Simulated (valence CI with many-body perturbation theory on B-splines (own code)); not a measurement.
**Fm LX: E2, M1 decay**

Calculated by valence CI with perturbative core correlation (CI+MBPT): five valence electrons over a frozen Dirac-Fock core [Kr], a basis of 7 s, 7 p, 8 d, 6 f, 4 g, 1 h functions for each j, with the one-electron correlation potential Σ1, the two-electron term Σ2, the three-electron term Σ3, Breit, model QED; selected CI, second order for the rest (own B-spline code, finite nucleus).

The last digits are not significant, and no measured levels were compared; by estimate large intervals hold to a few tenths of a per cent, small ones and those within an open d or f shell to about a per cent. The list stops below the first excitations out of the core. Only levels of the ground parity were solved; by the run's estimate the other parity begins above the list, which can be wrong where configurations are misplaced.

Lines 1 to 50 of 80 in falling wavelength, among levels below 1704900 cm⁻¹, chosen from the decays that carry over 1 % of a level's rate. Wavelengths and rates use the calculated energies. Electric multipoles are in the length gauge, E1 and E2 with the static RPA response of the core. Weak lines are less certain than strong ones. Lines between different terms over intervals too small for the method are left out, as are lines whose strength nearly cancels. The highest levels of a list are the least certain. Branching is blank where the lifetime is uncertain.

Levels are named by their leading jj configuration (3d3/2^4 stands for four electrons in 3d with j = 3/2), which in mixed levels can hold well under half, so a name can repeat and another be missing. Letters in brackets count levels of one name in rising energy.

| λ vac (nm) | Upper | Lower | Type | A (s⁻¹) | Branch % |
| --- | --- | --- | --- | --- | --- |
| 917.9 | (4d3/2^3 4d5/2^2) J=11/2 | (4d3/2^3 4d5/2^2) J=7/2 [a] | E2 | 2.02e-07 |  |
| 402.4 | (4d3/2^3 4d5/2^2) J=9/2 | (4d3/2^3 4d5/2^2) J=11/2 | M1 | 1.03e+02 | 2.0 |
| 279.7 | (4d3/2^3 4d5/2^2) J=9/2 | (4d3/2^3 4d5/2^2) J=7/2 [a] | M1 | 3.52e+02 | 6.9 |
| 145.4 | (4d3/2^3 4d5/2^2) J=1/2 | (4d3/2^3 4d5/2^2) J=3/2 [a] | M1 | 5.22e+03 | 26.8 |
| 92.04 | (4d3/2^3 4d5/2^2) J=5/2 [b] | (4d3/2^3 4d5/2^2) J=5/2 [a] | M1 | 6.74e+03 | 7.1 |
| 64.18 | (4d3/2^3 4d5/2^2) J=3/2 [b] | (4d3/2^3 4d5/2^2) J=3/2 [a] | M1 | 5.49e+03 | 1.3 |
| 18.08 | (4d3/2^2 4d5/2^3) J=1/2 [a] | (4d3/2^3 4d5/2^2) J=3/2 [b] | M1 | 8.32e+05 | 7.8 |
| 17.77 | (4d3/2^2 4d5/2^3) J=3/2 [a] | (4d3/2^3 4d5/2^2) J=3/2 [b] | M1 | 3.86e+05 | 2.9 |
| 17.67 | (4d3/2^2 4d5/2^3) J=5/2 [b] | (4d3/2^3 4d5/2^2) J=3/2 [b] | M1 | 3.92e+05 | 5.1 |
| 16.34 | (4d3/2^2 4d5/2^3) J=3/2 [b] | (4d3/2^3 4d5/2^2) J=3/2 [b] | M1 | 4.19e+04 | 1.2 |
| 16.33 | (4d3/2^2 4d5/2^3) J=5/2 [c] | (4d3/2^3 4d5/2^2) J=3/2 [b] | M1 | 2.08e+06 | 22.6 |
| 16.02 | (4d3/2^2 4d5/2^3) J=9/2 [a] | (4d3/2^3 4d5/2^2) J=7/2 [b] | M1 | 7.43e+05 | 13.1 |
| 15.89 | (4d3/2^2 4d5/2^3) J=7/2 [a] | (4d3/2^3 4d5/2^2) J=5/2 [b] | M1 | 1.35e+06 | 16.0 |
| 15.87 | (4d3/2^2 4d5/2^3) J=5/2 [a] | (4d3/2^3 4d5/2^2) J=3/2 [a] | M1 | 4.29e+05 | 3.0 |
| 15.65 | (4d3/2^2 4d5/2^3) J=5/2 [a] | (4d3/2^3 4d5/2^2) J=7/2 [a] | M1 | 8.87e+05 | 6.2 |
| 15.62 | (4d3/2^2 4d5/2^3) J=1/2 [a] | (4d3/2^3 4d5/2^2) J=1/2 | M1 | 2.56e+06 | 24.1 |
| 15.55 | (4d3/2^2 4d5/2^3) J=1/2 [b] | (4d3/2^3 4d5/2^2) J=3/2 [b] | M1 | 3.08e+05 | 4.9 |
| 15.48 | (4d3/2^3 4d5/2^2) J=5/2 [a] | (4d3/2^4 4d5/2) J=5/2 | M1 | 7.82e+06 | 100.0 |
| 15.42 | (4d3/2^2 4d5/2^3) J=7/2 [a] | (4d3/2^3 4d5/2^2) J=9/2 | M1 | 1.88e+06 | 22.3 |
| 15.39 | (4d3/2^2 4d5/2^3) J=3/2 [a] | (4d3/2^3 4d5/2^2) J=1/2 | M1 | 7.45e+05 | 5.6 |
| 15.28 | (4d3/2^2 4d5/2^3) J=11/2 | (4d3/2^3 4d5/2^2) J=9/2 | M1 | 8.21e+05 | 14.5 |
| 15.21 | (4d3/2^2 4d5/2^3) J=5/2 [b] | (4d3/2^3 4d5/2^2) J=7/2 [b] | M1 | 7.92e+05 | 10.3 |
| 15.11 | (4d3/2^2 4d5/2^3) J=9/2 [a] | (4d3/2^3 4d5/2^2) J=9/2 | M1 | 7.91e+04 | 1.4 |
| 14.86 | (4d3/2^2 4d5/2^3) J=3/2 [a] | (4d3/2^3 4d5/2^2) J=5/2 [b] | M1 | 2.26e+06 | 17.2 |
| 14.79 | (4d3/2^2 4d5/2^3) J=5/2 [b] | (4d3/2^3 4d5/2^2) J=5/2 [b] | M1 | 2.70e+06 | 35.1 |
| 14.72 | (4d3/2^2 4d5/2^3) J=11/2 | (4d3/2^3 4d5/2^2) J=11/2 | M1 | 4.83e+06 | 85.4 |
| 14.62 | (4d3/2^2 4d5/2^3) J=7/2 [a] | (4d3/2^3 4d5/2^2) J=7/2 [a] | M1 | 3.04e+06 | 36.0 |
| 14.57 | (4d3/2^2 4d5/2^3) J=9/2 [a] | (4d3/2^3 4d5/2^2) J=11/2 | M1 | 1.87e+06 | 33.1 |
| 14.56 | (4d3/2^2 4d5/2^3) J=9/2 [b] | (4d3/2^3 4d5/2^2) J=7/2 [b] | M1 | 7.93e+05 | 9.6 |
| 14.43 | (4d3/2^2 4d5/2^3) J=5/2 [a] | (4d3/2^3 4d5/2^2) J=5/2 [a] | M1 | 1.30e+07 | 90.4 |
| 14.35 | (4d3/2^2 4d5/2^3) J=7/2 [b] | (4d3/2^3 4d5/2^2) J=7/2 [b] | M1 | 9.21e+05 | 34.2 |
| 14.34 | (4d3/2^2 4d5/2^3) J=9/2 [a] | (4d3/2^3 4d5/2^2) J=7/2 [a] | M1 | 2.95e+06 | 52.2 |
| 14.30 | (4d3/2^2 4d5/2^3) J=3/2 [b] | (4d3/2^3 4d5/2^2) J=1/2 | M1 | 4.05e+05 | 11.6 |
| 14.29 | (4d3/2^3 4d5/2^2) J=7/2 [a] | (4d3/2^4 4d5/2) J=5/2 | M1 | 3.43e+06 | 99.8 |
| 14.20 | (4d3/2^2 4d5/2^3) J=5/2 [c] | (4d3/2^3 4d5/2^2) J=7/2 [b] | M1 | 2.81e+06 | 30.6 |
| 14.14 | (4d3/2^2 4d5/2^3) J=13/2 | (4d3/2^3 4d5/2^2) J=11/2 | M1 | 1.09e+06 | 99.5 |
| 14.10 | (4d3/2^3 4d5/2^2) J=3/2 [a] | (4d3/2^4 4d5/2) J=5/2 | M1 | 7.01e+06 | 100.0 |
| 14.10 | (4d3/2^2 4d5/2^3) J=1/2 [a] | (4d3/2^3 4d5/2^2) J=3/2 [a] | M1 | 7.21e+06 | 68.0 |
| 13.98 | (4d3/2^2 4d5/2^3) J=7/2 [b] | (4d3/2^3 4d5/2^2) J=5/2 [b] | M1 | 1.44e+05 | 5.4 |
| 13.92 | (4d3/2^2 4d5/2^3) J=3/2 [a] | (4d3/2^3 4d5/2^2) J=3/2 [a] | M1 | 6.49e+06 | 49.2 |
| 13.85 | (4d3/2^2 4d5/2^3) J=5/2 [b] | (4d3/2^3 4d5/2^2) J=3/2 [a] | M1 | 1.09e+06 | 14.2 |
| 13.85 | (4d3/2^2 4d5/2^3) J=3/2 [b] | (4d3/2^3 4d5/2^2) J=5/2 [b] | M1 | 2.20e+06 | 62.8 |
| 13.84 | (4d3/2^2 4d5/2^3) J=5/2 [c] | (4d3/2^3 4d5/2^2) J=5/2 [b] | M1 | 2.80e+05 | 3.0 |
| 13.81 | (4d3/2^2 4d5/2^3) J=9/2 [b] | (4d3/2^3 4d5/2^2) J=9/2 | M1 | 4.69e+06 | 57.0 |
| 13.69 | (4d3/2^2 4d5/2^3) J=1/2 [b] | (4d3/2^3 4d5/2^2) J=1/2 | M1 | 3.26e+06 | 52.3 |
| 13.68 | (4d3/2^2 4d5/2^3) J=5/2 [b] | (4d3/2^3 4d5/2^2) J=7/2 [a] | M1 | 2.61e+06 | 34.0 |
| 13.62 | (4d3/2^2 4d5/2^3) J=7/2 [b] | (4d3/2^3 4d5/2^2) J=9/2 | M1 | 1.48e+06 | 54.9 |
| 13.59 | (4d3/2^3 4d5/2^2) J=9/2 | (4d3/2^4 4d5/2) J=5/2 | E2 | 4.63e+03 | 91.0 |
| 13.55 | (4d3/2^2 4d5/2^3) J=7/2 [a] | (4d3/2^3 4d5/2^2) J=5/2 [a] | M1 | 2.09e+06 | 24.8 |
| 13.53 | (4d3/2^2 4d5/2^3) J=7/2 [c] | (4d3/2^3 4d5/2^2) J=7/2 [b] | M1 | 1.78e+06 | 41.3 |

The run behind this took 3.4 min of wall time on one thread of Arm Neoverse V1. The host was shared, so the time is rough.
